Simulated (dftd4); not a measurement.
H2P, charge +1, singlet, geometry from GFN2-xTB (a state made from the parent by changing its charge); dftd4 with D4 for revpbe.

Here is a job for dftd4.
```
$ dftd4 mol.xyz --func revpbe --charge 1 --json dftd4.json --noedisp --grad

# file mol.xyz
3

P      0.00298876    -0.00086836     0.11361593
H     -0.02221062     1.04462925    -0.84419066
H     -0.02262082    -1.03160389    -0.86004835
```

The log (banner, timings and long lists left out):

```
                    ____  _____ _____     ____  _  _
      -------------|  _ \|  ___|_   _|---|  _ \| || |------------
     |             | | | | |_    | | ___ | | | | || |_           |
     |             | |_| |  _|   | ||___|| |_| |__   _|          |
     |             |____/|_|     |_|     |____/   |_|            |
     |             ===================================           |
     |            E. Caldeweyher, S. Ehlert & S. Grimme          |
     |          Mulliken Center for Theoretical Chemistry        |
     |                    University of Bonn                     |
      -----------------------------------------------------------

Rational (Becke-Johnson) damping: revpbe-D4-ATM
---------------------
  s6         1.0000
  s8         1.7468
  s9         1.0000
  a1         0.5363
  a2         3.0726
 alp        16.0000
--------------------

Dispersion energy:      -1.2008233833713E-03 Eh

Gradient norm:           7.7326916924257E-05 Eh/a0
--------------------------------------------------
     #    Z           dE/dx      dE/dy      dE/dz
--------------------------------------------------
     1   15 P    -1.476E-06  4.288E-07 -5.611E-05
     2    1 H     7.429E-07  2.482E-05  2.825E-05
     3    1 H     7.330E-07 -2.525E-05  2.786E-05
--------------------------------------------------

Virial:
--------------------------------------------------
      component           x          y          z
--------------------------------------------------
          x      -7.085E-08  3.999E-08 -2.693E-06
          y       3.999E-08  9.822E-05  1.533E-06
          z      -2.693E-06  1.533E-06 -1.024E-04
--------------------------------------------------

[Info] Dispersion results written to 'dftd4.txt'
[Info] JSON dump of results written to 'dftd4.json'
```
